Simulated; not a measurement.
A nudged elastic band was laid between two geometries of GaH5S (7 atoms, charge 0, multiplicity 1).

The calculation used RKS PBE-D4/def2-SVP.

```yaml
movable_images: 9
climbing_image: yes
spring: 5.0 eV/Å²
optimiser: quadratic models (default)
start_path: through a guess of the saddle point
force_threshold: 0.03 eV/Å
iteration_limit: 60
end_points: relaxed
```

Image 0:

```xyz
7
Properties=species:S:1:pos:R:3
Ga -0.037 0.098 -0.013
H -0.541 0.545 1.424
H 1.498 0.261 -0.373
H -1.098 -0.058 -1.181
S 0.117 -2.489 0.486
H -1.129 -2.631 1.022
H 0.690 -2.390 1.719
```

Image 10:

```xyz
7
Properties=species:S:1:pos:R:3
Ga 0.103 -0.693 -0.369
H 0.040 0.381 2.173
H 1.500 0.010 -0.510
H -1.316 -0.044 -0.558
S 0.212 -2.876 0.052
H -1.139 -3.056 0.064
H 0.099 -0.386 2.231
```

Which bonds break or form, and what moves?

Bonds broken: Ga1–H2, S5–H7. Bonds formed: H2–H7. GaH5S becomes GaH3S + H2.

Give the energies along the band, and the barrier.

The run converged. The highest image is number 6 of 0 to 10, 0.52 eV above the first end and 0.87 eV above the last; the last end lies 0.36 eV below the first. A vibrational analysis at the climbing image gives one clearly imaginary mode, 876i cm⁻¹: a first-order saddle point. The orbitals stay closed-shell, which can raise the energy where a bond breaks towards radicals; this wasn't checked here.

```csv
image,path coordinate (Å),energy (eV),Ga1–H2 (Å),S5–H7 (Å),H2–H7 (Å)
0,0.00,0.00,1.59,1.36,3.20
1,0.38,0.01,1.59,1.36,3.09
2,0.75,0.02,1.59,1.36,2.90
3,1.13,0.06,1.59,1.36,2.44
4,1.50,0.16,1.60,1.37,1.99
5,1.88,0.31,1.64,1.43,1.55
6,2.25,0.52,1.74,1.67,1.12
7,2.71,0.10,2.01,2.13,0.84
8,3.17,-0.24,2.32,2.56,0.78
9,3.63,-0.34,2.58,2.93,0.77
10,4.09,-0.36,2.76,3.31,0.77
```

What is the geometry of the highest image?


```xyz
7
Properties=species:S:1:pos:R:3
Ga 0.099 -0.221 -0.104
H -0.100 -0.092 1.624
H 1.560 0.227 -0.435
H -1.292 0.007 -0.782
S 0.272 -2.594 0.650
H -1.075 -2.797 0.606
H 0.036 -1.196 1.526
```

What are the harmonic wavenumbers there?

876i, 279, 312, 423, 590, 649, 690, 695, 964, 1162, 1368, 1586, 1949, 1979, 2619 cm⁻¹.

Run time: 3.2 min on 1 thread of Arm Neoverse V2, on a shared host, peak memory 0.15 GiB.
